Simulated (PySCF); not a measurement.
Structure problem from calculated spectra and properties.

Formula: C2H12GeOSi2.

| Quantity | Value |
| --- | --- |
| Triplet | lowest triplet excitation (Tamm–Dancoff): 6.07 eV [TDA B3LYP/def2-SVPD] |
| NMR, other nuclei | isotropic shieldings of nuclei other than C and H, by class: 334 (1 O), 367 (1 Si), 416 (1 Si), 1397 (1 Ge) ppm [GIAO B97-2/pcSseg-1] |
| UV, first state | lowest singlet excitation: 6.29 eV (197 nm, f = 0.002) [TDDFT B3LYP/def2-SVPD] |
| 13C NMR | chemical shifts (computed TMS as zero) by class: 13.2 (1 C), 4.8 (1 C) ppm [GIAO B97-2/pcSseg-1] |
| Rotational structure | rotational constants A, B, C: 2.170, 0.754, 0.656 GHz [PBE0-D3(BJ)/def2-SVP] |
| 1H NMR | chemical shifts (computed TMS as zero) by class: 5.13 (3 H), 4.97 (1 H), 4.90 (1 H), 3.90 (3 H), 1.31 (3 H), -0.36 (1 H) ppm [GIAO B97-2/pcSseg-1] |
| UV, strongest line | among the 10 lowest singlet transitions: S7 at 7.53 eV (165 nm, f = 0.046) [TDDFT B3LYP/def2-SVPD] |

Electronic properties: PySCF, gas phase, density fitting. Levels stand in brackets. Isolated species at its PBE0-D3(BJ)/def2-SVP geometry (one conformer only). The calculation is non-relativistic and has no spin–orbit coupling, an omission that weighs most on germanium. Each NMR value is the plain mean over a class of atoms that symmetry, rotation or inversion makes alike.

**Question.** Give a SMILES that accounts for the data.

**Answer.** Numbering: `[CH3:1][C@@H:2]([SiH3:3])[SiH2:4][O:5][GeH3:6]`. 2 carbons fall into 2 classes; from least to most shielded: methyl carbon [C1] (13.2 ppm), sp3 carbon bound to silicon [C2] (4.8 ppm). Hydrogen classes from least to most shielded: 3 H on a germanium bonded to O and 3 H, Ge6 (5.13 ppm), 1 H on an oxygen-bound silicon, Si4 (4.97 ppm), 1 H on an oxygen-bound silicon, Si4 (4.90 ppm), 3 H on an SiH3 silicon, Si3 (3.90 ppm), 3 H on a methyl carbon, C1 (1.31 ppm), 1 H on an sp3 carbon bound to silicon, C2 (-0.36 ppm). The other shieldings belong to: 334 ppm, oxygen bonded to Ge and Si [O5]; 367 ppm, oxygen-bound silicon [Si4]; 416 ppm, SiH3 silicon [Si3]; 1397 ppm, germanium bonded to O and 3 H [Ge6]. S1 is mainly HOMO→LUMO (weight 0.96); the largest Löwdin shares of the orbital it empties are 0.27 on the sp3 carbon bound to silicon, 0.20 on the oxygen bonded to Ge and Si, 0.15 on the oxygen-bound silicon and 0.07 on the SiH3 silicon, of the orbital it fills 0.29 on the germanium bonded to O and 3 H, 0.13 on the oxygen bonded to Ge and Si, 0.11 on the oxygen-bound silicon and 0.09 on a Ge–H hydrogen. The optimised geometry has point group C1 and is an asymmetric top. Structure: `C[C@@H]([SiH3])[SiH2][O][GeH3]`. Computed isomers that give other values at the same levels: `CO[Si@@H]([SiH3])[GeH2][CH3]` (13C chemical shifts (computed TMS as zero) by class: 56.1 (1 C), -8.4 (1 C) ppm); `CCO[SiH2][SiH2][GeH3]` (13C chemical shifts (computed TMS as zero) by class: 65.1 (1 C), 20.3 (1 C) ppm); `CC[O][GeH2][SiH2][SiH3]` (lowest singlet excitation: 5.77 eV (215 nm, f = 0.001)). The assignments are read from this structure; whether some other isomer fits the data as well wasn't checked. The mirror image fits equally. NMR values of atoms bound to Ge lack the spin–orbit term that these neighbours bring.

Conformer computed: `[CH3:1][C@@H:2]([SiH3:3])[SiH2:4][O:5][GeH3:6]`: C1–C2–Si4–O5 -59°, C2–Si4–O5–Ge6 -86°.

Wall-clock times with 18 atoms in the input: B97-2/pcSseg-1 NMR shielding (3 runs), 32 to 37 s each; TDDFT B3LYP/def2-SVPD (2 runs), 5 to 6.4 min each; PBE0-D3(BJ)/def2-SVP geometry optimisation, 10 min. They ran on one thread of Arm Neoverse V1 or Arm Neoverse V2. Each time covers all that its run computed. The hosts were shared with other jobs, which can slow a run.
